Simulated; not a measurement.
Reactions of `C[Se][SiH3]`.

Program: an electronic-structure code. Geometries: PBE0-D4/def2-TZVP. ΔE: electronic, gas phase. CCSD(T)/CBS adds triple-zeta CCSD(T) − MP2 to the extrapolated MP2 energy (def2 sets, frozen cores). This one scheme is used for every species, atoms too. Double bonds are as drawn, so ΔE can hold a change between cis and trans. DFT in def2-TZVPP. Open shells (•) are unrestricted, without spin–orbit coupling. Bonds to Br, Ga, Se are less sure, by a few kJ/mol each and by 10 to 20 or more in all where they break to atoms, as the def2 sets lack core-valence functions. Scalar relativity is left out up to krypton. One conformer a species, not always the lowest.

```json
{"reaction": "`C[Se][SiH3]` + `B/C=C/B` → `B/C=C/[Se][SiH3]` + `BC`", "r2SCAN-D4 (kcal/mol)": "-6.6", "CCSD/CBS(def2) (kcal/mol)": "-2.7", "MP2/CBS(def2) (kcal/mol)": "-4.7"}
{"reaction": "`C[Se][SiH3]` + `C[Se][AlH2]` → `C[Se][SiH2][Se]C` + `[AlH3]`", "r2SCAN-D4 (kcal/mol)": "14.9", "CCSD/CBS(def2) (kcal/mol)": "14.3", "MP2/CBS(def2) (kcal/mol)": "13.1"}
{"reaction": "`C[Se][SiH3]` + `[OH][Al]([F])[F]` → `C[Se][Al]([F])[F]` + silanol", "r2SCAN-D4 (kcal/mol)": "-1.1", "CCSD/CBS(def2) (kcal/mol)": "-1.2", "MP2/CBS(def2) (kcal/mol)": "-0.6"}
{"reaction": "`C[Se][SiH3]` + `[Cl][GaH2]` → `[SiH3][Se][GaH][Cl]` + CH₄", "r2SCAN-D4 (kcal/mol)": "-41.1", "CCSD/CBS(def2) (kcal/mol)": "-40.9", "MP2/CBS(def2) (kcal/mol)": "-42.6"}
{"reaction": "`C[Se][SiH3]` + `OB(O)[SiH3]` → `OB([SiH3])O[SiH3]` + `C[SeH]`", "r2SCAN-D4 (kcal/mol)": "-8.8", "CCSD/CBS(def2) (kcal/mol)": "-9.8", "MP2/CBS(def2) (kcal/mol)": "-8.5"}
{"reaction": "`C[Se][SiH3]` + `C=CNC` → `C=CN[SiH3]` + dimethyl selenide", "r2SCAN-D4 (kcal/mol)": "-3.1", "CCSD/CBS(def2) (kcal/mol)": "-4.6", "MP2/CBS(def2) (kcal/mol)": "-5.0"}
{"reaction": "`C[Se][SiH3]` + `OB(O)Br` → `OB(Br)O[SiH3]` + `C[SeH]`", "r2SCAN-D4 (kcal/mol)": "-6.6", "CCSD/CBS(def2) (kcal/mol)": "-7.8", "MP2/CBS(def2) (kcal/mol)": "-6.7"}
{"reaction": "`C[Se][SiH3]` + `N[SiH](N)O` → `CN[SiH](N)O` + `[SiH3][SeH]`", "r2SCAN-D4 (kcal/mol)": "8.4", "CCSD/CBS(def2) (kcal/mol)": "8.4", "MP2/CBS(def2) (kcal/mol)": "10.1"}
{"reaction": "`C[Se][SiH3]` + H• → `C[Se][SiH2]`• + H₂", "r2SCAN-D4 (kcal/mol)": "-19.2", "CCSD/CBS(def2) (kcal/mol)": "-15.7", "MP2/CBS(def2) (kcal/mol)": "-12.8"}
{"reaction": "`C[Se][SiH3]` + `[OH][Al]1[O][SiH2]1` → `[SiH3][SeH]` + `C[SiH]1[O][Al]1[OH]`", "r2SCAN-D4 (kcal/mol)": "-14.0", "CCSD/CBS(def2) (kcal/mol)": "-13.2", "MP2/CBS(def2) (kcal/mol)": "-13.0"}
```

Q: Give the CCSD(T)/CBS values in the same order. (An estimate is asked.)

A: the program gave: -3.4, 14.0, -1.0, -41.2, -9.2, -4.4, -7.2, 8.9, -15.9, -13.1 kcal/mol.

Largest T1 diagnostic: 0.015, for `[OH][Al]1[O][SiH2]1`.

Wall-clock times of runs on species here (2 to 13 atoms): PBE0-D4/def2-TZVPP single point (28 runs), 0.05 to 8.1 s each on 2 to 4 threads, plus one NVIDIA H100 GPU for one of the runs; r2SCAN-D4/def2-TZVPP single point (28 runs), 0.2 to 11 s each on 2 to 4 threads, plus one NVIDIA H100 GPU for one of the runs; CCSD(T)/def2-TZVPP single point (28 runs), 0.1 s to 6.4 min each on 2 to 4 threads, plus one NVIDIA H100 GPU for 6 of the runs; PBE0-D4/def2-TZVP relaxation (28 runs), 0.15 to 97 s each on 2 to 4 threads, plus one NVIDIA H100 GPU for 4 of the runs; PBE0-D4/def2-TZVP vibrational analysis (23 runs), 0.15 s to 4 min each on 2 to 4 threads, plus one NVIDIA H100 GPU for 3 of the runs. They ran on various AMD EPYC, Arm Neoverse and Intel Xeon processors (where recorded). Some hosts and some GPUs were shared, so the times are rough. The program was a development build.
